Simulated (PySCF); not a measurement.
A survey of ²⁹Si NMR shifts

Relativity neglected, single conformer, one averaged value for each set of equivalent atoms, no solvent. GFN2-xTB structure; GIAO PBE0/pcSseg-1 shieldings; PySCF 2.14.0 with density-fitted response routines.

Shieldings were converted by a linear fit to measured shifts: ²⁹Si: δ = 279.94 − 0.822σ (rms 8.9 ppm, 72 shifts, 25.8 ppm with the 6 outliers that the fit left out vs TMS, solution or neat liquid). A few per cent of atoms miss by over 2 rms, more outside the fitted compound classes.

(1) Give the ²⁹Si shifts of `CC[C@@H]1[SiH2][Si@@H](CCl)[C@H]1F`, `C=C1C[C@@H]([SiH2]Cl)[C@H]1F`, `N#C/C([SiH3])=C(/CF)[SiH2]F`, `FC(F)(F)C/C=N/[SiH3]`, `COC(=O)c1cncn1[SiH3]`.

(2) Match the shifts -7.9, -18.1, -35.9, -55.8 ppm to `C#CC[C@H](CC(C)=S)N[SiH3]`, `C=C1C[C@@H]([SiH2]Cl)[C@H]1F`, `F[C@@H]1C=CCC[Si@@H]1Cl`, `FC(F)=C(F)/C=C\O[SiH3]`.

Results:

(1) 
```
                                                            compound                                              environment  δ (ppm)
[CH3:1][CH2:2][C@@H:3]1[SiH2:4][Si@@H:5]([CH2:6][Cl:7])[C@H:8]1[F:9]  Si5: silicon bonded to 2 C, Si, H, in a 4-membered ring    -26.7
[CH3:1][CH2:2][C@@H:3]1[SiH2:4][Si@@H:5]([CH2:6][Cl:7])[C@H:8]1[F:9]  Si4: silicon bonded to C, Si, 2 H, in a 4-membered ring    -45.6
                                        C=C1C[C@@H]([SiH2]Cl)[C@H]1F                             silicon bonded to C, Cl, 2 H    -18.2
       [N:1]#[C:2]/[C:3]([SiH3:4])=[C:5](/[CH2:6][F:7])[SiH2:8][F:9]                         Si8: silicon bonded to C, F, 2 H    -13.5
       [N:1]#[C:2]/[C:3]([SiH3:4])=[C:5](/[CH2:6][F:7])[SiH2:8][F:9]                            Si4: silicon bonded to C, 3 H    -61.8
                                                FC(F)(F)C/C=N/[SiH3]                                 silicon bonded to N, 3 H    -54.5
                                                COC(=O)c1cncn1[SiH3]                                 silicon bonded to N, 3 H    -62.7
```

(2) -7.9: F[C@@H]1C=CCC[Si@@H]1Cl (silicon bonded to 2 C, Cl, H, in a 6-membered ring); -18.1: C=C1C[C@@H]([SiH2]Cl)[C@H]1F (silicon bonded to C, Cl, 2 H); -35.9: FC(F)=C(F)/C=C\O[SiH3] (silicon bonded to O, 3 H); -55.8: C#CC[C@H](CC(C)=S)N[SiH3] (silicon bonded to N, 3 H).

Run times: 9 timed runs behind this (PBE0/pcSseg-1 NMR shielding; inputs of 14 to 23 atoms) took 38 s to 3 min of wall time each (median 77 s), on one thread of various Arm Neoverse and Intel Xeon processors. The hosts were shared with other jobs.
